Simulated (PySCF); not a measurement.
# Spin states and ions at one geometry of [WO(CH3)5]−

PySCF 2.14.0, RKS PBE, W def2-SVP with ECP60, O def2-SVP, C def2-SVP, H def2-SVP; non-relativistic Hamiltonian with scalar-relativistic core potentials where named; density fitting; no spin-orbit coupling; singlets restricted, open shells unrestricted. The geometry is relaxed for charge -1, singlet, vacuum:

```xyz
22

W     0.1396   -0.0289    0.0805
O     1.6035   -0.1330    0.9943
C    -0.9352    1.3702    1.4626
H    -2.0214    1.4151    1.2218
H    -0.8438    1.0435    2.5207
H    -0.5429    2.4082    1.3856
C    -1.0827   -1.3754    1.3892
H    -0.8116   -2.4439    1.2454
H    -0.9483   -1.1267    2.4641
H    -2.1686   -1.2837    1.1617
C     1.4587   -0.0606   -1.7573
H     0.9535    0.0003   -2.7428
H     2.1739    0.7896   -1.6842
H     2.0513   -1.0031   -1.7331
C    -0.3798    1.7982   -1.1245
H    -0.4587    1.5880   -2.2135
H    -1.3099    2.3137   -0.7982
H     0.4486    2.5323   -1.0057
C    -0.5987   -1.7082   -1.2246
H    -0.6359   -1.4345   -2.3021
H     0.1194   -2.5545   -1.1387
H    -1.5947   -2.1066   -0.9302
```

Energies count from the relaxed state; an electron taken off or put on is at rest in vacuum. Charges and spins are Mulliken's.

```tsv
state	energy (eV)	spin squared	charge on W1 (e)	spin on W1 (e)	dipole about the centre of mass (D)
charge -1, singlet, vacuum	0.00	0.00	0.74	0.00	0.76
charge -1, triplet, vacuum	3.59	2.00	0.46	0.84	1.56
```

What does the state charge 0, doublet, vacuum give?

energy (eV) 3.36, spin squared 0.76, charge on W1 (e) 0.61, spin on W1 (e) -0.03, dipole about the centre of mass (D) 2.10.

With an electron taken off (doublet) the charges change, summed by element, by W -0.13 e, O +0.06 e, C +0.11 e, H +0.95 e. The vertical ionisation energy is 3.36 eV, against −ε(HOMO) = 0.93 eV of the relaxed state. The level lies 2.4 eV too high, as is usual for semilocal functionals and global hybrids, which keep a self-interaction error.

Open shells may have lower solutions than those found. The basis has no diffuse functions, which an anion needs.

No frequency check is given that shows the relaxed geometry to be a minimum.

Run times: 4 timed runs behind this (inputs of 22 atoms) took 15 s to 8.6 min of wall time each, on 4 threads of Arm Neoverse V1. The hosts were shared with other jobs, which can slow a run.
